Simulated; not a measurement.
A set of 12 reactions (group exchange), with CCSD(T)/CBS values in kJ/mol:

| reaction | ΔE |
| --- | --- |
| `C[O][AlH][S][SiH3]` + SiH₄ → `[SiH3][AlH][S][SiH3]` + CH₃OH | 126.6 |
| `F[CH](F)[AlH2]` + `C=CF` → `F/C=C/C(F)F` + `[AlH3]` | -4.2 |
| `CC[TeH]` + `C1[O][AlH][SiH2]1` → `[TeH]C1[O][AlH][SiH2]1` + `CC` | -15.7 |
| `C[SiH](F)C=N` + `C=C=C` → `C=C=C[SiH](C)F` + `C=N` | -30.1 |
| `OC[SiH](O)[SiH3]` + `O=CCO` → `O[SiH2][SiH3]` + `O=CCOCO` | 33.5 |
| `B[SiH2][CH2][InH2]` + `B1CO1` → `[InH2][B]1CO1` + `B[SiH2]C` | -7.0 |
| `B[SiH2][CH2][InH2]` + `C=N` → `B[SiH2]C=N` + `[CH3][InH2]` | 27.4 |
| `C[SiH](S)CCl` + `CSC=N` → `CS[SiH](C)S` + `N=CCCl` | -53.1 |
| `CB(Cl)CF` + BH₃ → `BCB(C)Cl` + H–F | -127.8 |
| `N=C=C(F)[SiH3]` + `O[SiH](O)Br` → `O[Si](O)([SiH3])Br` + `N=C=CF` | 16.7 |
| `NB[SiH2]O` + `N=C(F)Cl` → `N=C(Cl)BN` + `O[SiH2]F` | -270.9 |
| `CCC(=O)N(C)C` + CH₃OH → `CCCO` + `CN(C)C=O` | -1.6 |

Program: an electronic-structure code. Geometries: PBE0-D4/def2-TZVP. ΔE: electronic, gas phase. CCSD(T)/CBS is the MP2 limit (def2-TZVPP, def2-QZVPP) plus CCSD(T) − MP2 in def2-TZVPP, frozen cores. This one scheme is used for every species. DFT in def2-TZVPP. B3LYP here is the variant with VWN-RPA as its local correlation; programs differ in this. def2 core potentials past Kr. For Br, In, Te outer-core shells are correlated without core-valence functions, which leaves a few kJ/mol of doubt a bond. Scalar relativity is left out up to krypton. Each species was taken in one conformer, which may not be the lowest. Close contacts that the SMILES don't draw, and that count in the energies: Al···F 1.96 Å in `F[CH](F)[AlH2]`.

Give the mean, mean absolute and largest difference (level minus CCSD(T)/CBS, kJ/mol) for: PBE-D4, PBE0-D4, B3LYP-D4, PBE, r2SCAN, PBE0, SCS-MP2/def2-TZVPP, CCSD/def2-TZVPP, CCSD(T)/def2-TZVPP, HF/def2-QZVPP, MP2/def2-QZVPP, SCS-MP2/def2-QZVPP, MP2/CBS(def2), CCSD/CBS(def2). (Estimate.)

The calculation gave: 
| level | mean | mean absolute | largest |
| --- | --- | --- | --- |
| PBE-D4 | -0.3 | 10.2 | 36.3 |
| PBE0-D4 | -1.5 | 7.8 | 29.5 |
| B3LYP-D4 | 0.8 | 6.0 | 16.0 |
| PBE | -0.2 | 11.9 | 37.7 |
| r2SCAN | 1.3 | 5.6 | 18.6 |
| PBE0 | -1.4 | 9.5 | 30.6 |
| SCS-MP2/def2-TZVPP | -0.1 | 5.3 | 13.6 |
| CCSD/def2-TZVPP | -1.0 | 5.1 | -10.0 |
| CCSD(T)/def2-TZVPP | -0.7 | 3.3 | 7.3 |
| HF/def2-QZVPP | -1.1 | 14.8 | 37.6 |
| MP2/def2-QZVPP | -0.4 | 4.7 | 10.9 |
| SCS-MP2/def2-QZVPP | 0.3 | 4.2 | 13.2 |
| MP2/CBS(def2) | -0.2 | 5.4 | -12.3 |
| CCSD/CBS(def2) | -0.2 | 1.9 | -4.0 |

The largest T1 diagnostic in the set is 0.016, for `B1CO1` (customary mark 0.02).

CCSD(T)/CBS is a level of theory with its own doubt, and the functionals carry their triple-zeta basis error, so these figures describe this set and don't rank the functionals.

Wall-clock times of runs on species here (2 to 18 atoms): PBE-D4/def2-TZVPP single point (45 runs), 0.2 to 6.5 s each on 2 to 4 threads, plus one NVIDIA H100 GPU for one of the runs; PBE0-D4/def2-TZVPP single point (45 runs), 0.15 to 6.5 s each on 2 to 4 threads, plus one NVIDIA H100 GPU for one of the runs; CCSD(T)/def2-QZVPP single point (8 runs), 0.75 s to 4.8 min each on 2 to 4 threads; MP2/def2-QZVPP single point (37 runs), 5.5 to 39 s each on 2 to 4 threads, plus one NVIDIA H100 GPU for one of the runs; CCSD(T)/def2-TZVPP single point (45 runs), 0.25 s to 12 min each on 2 to 4 threads, plus one NVIDIA H100 GPU for 2 of the runs; PBE0-D4/def2-TZVP vibrational analysis (35 runs), 1.2 s to 4 min each on 2 to 4 threads. They ran on various AMD EPYC, Arm Neoverse and Intel Xeon processors (where recorded). Some hosts and some GPUs were shared with other jobs. The program was a development build.
